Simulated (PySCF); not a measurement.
A survey of ²⁹Si NMR shifts

PySCF 2.14.0 with density-fitted response routines calculation with geometry from GFN2-xTB and σ from GIAO-PBE0/pcSseg-1; no solvent, non-relativistic, a single conformation, fast rotation and ring inversion assumed for equivalent nuclei.

Shieldings were converted by a linear fit to measured shifts: ²⁹Si: δ = 279.94 − 0.822σ (rms 8.9 ppm, 72 shifts, 25.8 ppm with the 6 outliers that the fit left out vs TMS, solution or neat liquid). A few per cent of atoms miss by over 2 rms, more outside the fitted compound classes.

**Question.** Give the ²⁹Si shifts of `CC(C)[C@@H]1C=C[SiH2][SiH2]1`, `C=C/C=C/N([SiH3])[SiH2]P`, `N[Si@@H](P)[C@@H]1CC=C[SiH2]1`, `NCC[SiH2]C#C[SiH2]P`, `FC(F)C#C[C@@H]1[SiH2][C@@H]1[SiH2]Cl`, `C#C[Si@@](N)(P)CC[SiH3]`.

**Answer.** 
| compound | environment | δ (ppm) |
| --- | --- | --- |
| [CH3:1][CH:2]([CH3:3])[C@@H:4]1[CH:5]=[CH:6][SiH2:7][SiH2:8]1 | Si8: silicon bonded to C, Si, 2 H, in a 5-membered ring | -59.4 |
| [CH3:1][CH:2]([CH3:3])[C@@H:4]1[CH:5]=[CH:6][SiH2:7][SiH2:8]1 | Si7: silicon bonded to C, Si, 2 H, in a 5-membered ring | -70.3 |
| [CH2:1]=[CH:2]/[CH:3]=[CH:4]/[N:5]([SiH3:6])[SiH2:7][PH2:8] | Si7: silicon bonded to N, P, 2 H | -34.5 |
| [CH2:1]=[CH:2]/[CH:3]=[CH:4]/[N:5]([SiH3:6])[SiH2:7][PH2:8] | Si6: silicon bonded to N, 3 H | -41.0 |
| [NH2:1][Si@@H:2]([PH2:3])[C@@H:4]1[CH2:5][CH:6]=[CH:7][SiH2:8]1 | Si2: silicon bonded to C, N, P, H | -14.6 |
| [NH2:1][Si@@H:2]([PH2:3])[C@@H:4]1[CH2:5][CH:6]=[CH:7][SiH2:8]1 | Si8: silicon bonded to 2 C, 2 H, in a 5-membered ring | -30.1 |
| [NH2:1][CH2:2][CH2:3][SiH2:4][C:5]#[C:6][SiH2:7][PH2:8] | Si4: silicon bonded to 2 C, 2 H | -65.5 |
| [NH2:1][CH2:2][CH2:3][SiH2:4][C:5]#[C:6][SiH2:7][PH2:8] | Si7: silicon bonded to C, P, 2 H | -69.5 |
| [F:1][CH:2]([F:3])[C:4]#[C:5][C@@H:6]1[SiH2:7][C@@H:8]1[SiH2:9][Cl:10] | Si9: silicon bonded to C, Cl, 2 H | -19.1 |
| [F:1][CH:2]([F:3])[C:4]#[C:5][C@@H:6]1[SiH2:7][C@@H:8]1[SiH2:9][Cl:10] | Si7: silicon bonded to 2 C, 2 H, in a 3-membered ring | -112.9 |
| [CH:1]#[C:2][Si@@:3]([NH2:4])([PH2:5])[CH2:6][CH2:7][SiH3:8] | Si3: silicon bonded to 2 C, N, P | -19.8 |
| [CH:1]#[C:2][Si@@:3]([NH2:4])([PH2:5])[CH2:6][CH2:7][SiH3:8] | Si8: silicon bonded to C, 3 H | -62.9 |

**Question.** Match the shifts -20.1, -60.3, -72.1, -99.8 ppm to `C#C[SiH2]/C(=C/SC)C(C)=O`, `CC(C)S[C@@H]1C[Si@H]1CF`, `CC(=S)C1=C[SiH2]C=CCO1`, `C=C(Cl)[SiH](C)C`.

**Answer.** -20.1: C=C(Cl)[SiH](C)C (silicon bonded to 3 C, H); -60.3: CC(=S)C1=C[SiH2]C=CCO1 (silicon bonded to 2 C, 2 H, in a 7-membered ring); -72.1: C#C[SiH2]/C(=C/SC)C(C)=O (silicon bonded to 2 C, 2 H); -99.8: CC(C)S[C@@H]1C[Si@H]1CF (silicon bonded to 3 C, H, in a 3-membered ring).

Time and hardware: 10 timed runs behind this (PBE0/pcSseg-1 NMR shielding; inputs of 15 to 22 atoms) took 42 to 98 s of wall time each (median 57 s), on one thread of various Arm Neoverse processors. The hosts were shared with other jobs.
